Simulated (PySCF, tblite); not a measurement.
Isomers of C2H14SSi4. Level: GFN2-xTB in tblite, geometry and Hessian alike; calculated harmonic values, unscaled, isolated species. Against measured fundamentals such values can be off by several per cent, at times by over 20. Modes of hydrogen on silicon can be 10 to 20 % off. One conformer each.

Electronic energies: PBE0/pcSseg-1 single points on the GFN2-xTB geometries (PySCF, gas phase).

```
                           SMILES  electronic energy, lowest = 0 (kcal/mol)
      CCS[SiH2][SiH2][SiH2][SiH3]                                      29.1
    C[Si@H]([SiH3])C[SiH2]S[SiH3]                                       0.0
[SiH3]C[C@H]([SiH3])[SiH2]S[SiH3]                                      18.4
    [SiH3]CS[SiH2]C([SiH3])[SiH3]                                      28.1
    CS[SiH2][Si@H](C)[SiH2][SiH3]                                      20.3
```

Task: How do GFN2-xTB zero-point energies change the relative energies?

Result: 
```csv
SMILES,ZPE (kcal/mol),of it from modes above 1550 cm⁻¹,electronic (kcal/mol),"with ZPE, lowest = 0 (kcal/mol)",lowest mode (cm⁻¹),rings
C[Si@H]([SiH3])C[SiH2]S[SiH3],87.1,50.5,0.0,0.0,14,0
[SiH3]C[C@H]([SiH3])[SiH2]S[SiH3],85.1,48.4,18.4,16.4,21,0
CS[SiH2][Si@H](C)[SiH2][SiH3],87.9,51.0,20.3,21.1,19i,0
[SiH3]CS[SiH2]C([SiH3])[SiH3],83.9,48.2,28.1,24.9,21,0
CCS[SiH2][SiH2][SiH2][SiH3],87.6,49.8,29.1,29.6,16,0
```

The zero-point energies span 4.0 kcal/mol, from `[SiH3]CS[SiH2]C([SiH3])[SiH3]` to `CS[SiH2][Si@H](C)[SiH2][SiH3]`. Slightly imaginary modes are left out of the zero-point energy: `CS[SiH2][Si@H](C)[SiH2][SiH3]` 19.4i cm⁻¹. The order is unchanged.

Task: And how do the electronic energies of GFN2-xTB itself compare?

Result: `C[Si@H]([SiH3])C[SiH2]S[SiH3]` 8.3; `[SiH3]C[C@H]([SiH3])[SiH2]S[SiH3]` 0.0; `CS[SiH2][Si@H](C)[SiH2][SiH3]` 41.4; `[SiH3]CS[SiH2]C([SiH3])[SiH3]` 24.7; `CCS[SiH2][SiH2][SiH2][SiH3]` 35.7 kcal/mol, lowest = 0. Against the energies above, taken from the same isomer `C[Si@H]([SiH3])C[SiH2]S[SiH3]`, the largest difference is 26.7 kcal/mol.

Wall-clock times with 21 atoms in the input: PBE0/pcSseg-1 NMR shielding in PySCF (5 runs), 45 s to 1.9 min each. They ran on one thread of Arm Neoverse N1 or Arm Neoverse V2. The hosts were shared with other jobs.
